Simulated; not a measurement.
Born–Oppenheimer molecular dynamics of CH$_{4}$BF$_{3}$O (10 atoms, charge 0, multiplicity 1). It starts from a rough guess of a transition structure, not a stationary point.

Computed with UKS PBE-D4/STO-3G.

```yaml
ensemble: NVE (velocity Verlet)
time_step: 0.5 fs
steps_asked: 150
starting_velocities_drawn_for: 1000 K
seed: 730109
```

First frame:

```xyz
10
Properties=species:S:1:pos:R:3
B -0.282 1.183 0.622
O 0.246 0.158 -0.689
C 0.663 -1.153 -0.360
F 0.103 2.417 0.488
F -0.298 0.570 1.773
H -1.009 0.323 -0.827
F -1.764 0.967 -0.141
H 1.692 -1.117 0.000
H 0.030 -1.600 0.408
H 0.620 -1.748 -1.273
```

What does the run give?

All steps were run.

```json
{
  "steps done": "150",
  "time covered": "75 fs",
  "mean temperature over the second half": "676 K",
  "spread of the potential energy over the second half": "14.1 meV per atom",
  "mean potential energy of the second half above the start": "33.7 meV per atom"
}
```

The conserved energy stayed within 0.73 meV per atom of its start (net change 0.19 meV per atom), so the integration is sound. A run of 0.075 ps of so small a system gives no equilibrium averages. The orbitals were unrestricted but ended closed-shell. Limits of this set-up: minimal basis.

What happens to the structure?

The planned step would form B1–F7, O2–H6 and break B1–O2, H6–F7. These pairs go: B1–F7 1.68 → 1.41 Å, O2–H6 1.27 → 1.00 Å, B1–O2 1.75 → 2.19 Å, H6–F7 1.21 → 3.14 Å. In the last frame they stand as after the step (other bonds may differ from the relaxed reactants and products). It ends as BF3 + CH4O. Pairs count as bonded within 1.25 times the sum of covalent radii (0.12 Å more for H–H). Another seed would give other details.

How do temperature and energy run in time?


| time (fs) | T (K) | potential energy less start (eV) | conserved less start (meV/atom) |
| --- | --- | --- | --- |
| 0 | 1000 | 0.000 | 0.00 |
| 3.5 | 863 | 0.147 | 0.54 |
| 7 | 1119 | -0.123 | -0.06 |
| 10.5 | 923 | 0.079 | -0.01 |
| 14 | 442 | 0.583 | 0.59 |
| 17.5 | 803 | 0.203 | -0.06 |
| 21 | 925 | 0.078 | -0.04 |
| 24.5 | 553 | 0.468 | 0.55 |
| 28 | 736 | 0.272 | -0.07 |
| 31.5 | 728 | 0.282 | 0.06 |
| 35 | 602 | 0.417 | 0.53 |
| 38.5 | 884 | 0.119 | -0.11 |
| 42 | 644 | 0.370 | 0.16 |
| 45.5 | 540 | 0.481 | 0.52 |
| 49 | 1011 | -0.014 | -0.18 |
| 52.5 | 784 | 0.225 | 0.15 |
| 56 | 457 | 0.567 | 0.61 |
| 59.5 | 803 | 0.202 | -0.13 |
| 63 | 649 | 0.364 | 0.15 |
| 66.5 | 497 | 0.525 | 0.56 |
| 70 | 824 | 0.181 | -0.02 |
| 73.5 | 576 | 0.440 | 0.18 |

Run time: 6.5 min on 1 thread of Arm Neoverse V2, with other jobs on the host, peak memory 0.11 GiB.
